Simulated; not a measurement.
`CCB(Cl)Br` + H₂ → `ClBBr` + ethane at 700 K and 1 bar (hydrogenolysis of a B–C bond).

Program: an electronic-structure code. Geometries: PBE0-D4/def2-TZVP. ΔE: electronic, gas phase. CBS: MP2 limit from def2 TZ/QZ plus the TZ coupled-cluster correction, frozen cores. This one scheme is used for every species. For Br outer-core shells are correlated without core-valence functions, which leaves a few kJ/mol of doubt a bond. Scalar relativity is left out up to krypton. One conformer a species, not always the lowest.

| species | CCSD(T)/CBS energy (Eh) | H − E (kJ/mol) | S (J/(mol·K)) |
| --- | --- | --- | --- |
| `CCB(Cl)Br` | -3137.09686 | 259.4 | 463.9 |
| H₂ | -1.17544 | 46.8 | 155.3 |
| `ClBBr` | -3058.55678 | 74.5 | 336.7 |
| `CC` | -79.71954 | 238.1 | 289.3 |

H − E and S are ideal-gas, rigid-rotor, harmonic terms from PBE0-D4/def2-TZVP, for one conformer and one mirror image of each species. For small species the MP2-based limit differs from directly extrapolated CCSD(T) by up to some mEh (0.8 for H₂); such offsets cancel only in part. 1 Eh = 2625.50 kJ/mol, R = 8.31446 J/(mol·K).

Problem. By hand: ΔE, ΔH, ΔS and ΔG.

Solution. ΔE = (-3058.55678) + (-79.71954) − (-3137.09686) − (-1.17544) = -0.00402 Eh = -10.6 kJ/mol. Δ(H − E) = 74.5 + 238.1 − 259.4 − 46.8 = 6.4, so ΔH = -4.2 kJ/mol. ΔS = 336.7 + 289.3 − 463.9 − 155.3 = 6.8 J/(mol·K). ΔG = -4.2 − 700 × (6.8)/1000 = -9.0 kJ/mol.

Problem. By hand: the equilibrium constant, and the temperature at which ΔG would vanish if ΔH and ΔS stayed fixed.

Solution. log₁₀ K = −ΔG/(RT ln 10) = 0.7. ΔH and −TΔS have one sign here, so there is no such temperature.

TΔS isn't small against ΔH here. A doubt of 5 kJ/mol in ΔE shifts log₁₀ K by 0.4 here. Other conformers and mirror images would add mixing entropy, several J/(mol·K) or more a flexible species. Modes under 60 cm⁻¹, often nearly free rotors, make the harmonic entropy too high. These are equilibria of isolated gas molecules and say nothing of rates. Largest T1 diagnostic: 0.010 (customary marks: 0.02 for closed shells, 0.045 for open ones).

ΔS is within the doubt of such terms, so its sign, and with it that verdict, could turn.

Wall-clock times of runs on species here (2 to 10 atoms): PBE0-D4/def2-TZVP relaxation (4 runs), 0.15 to 33 s each; PBE0-D4/def2-TZVP vibrational analysis (4 runs), 0.15 s to 2.9 min each. They ran on 2 to 4 threads (processor not recorded). The program was a development build.
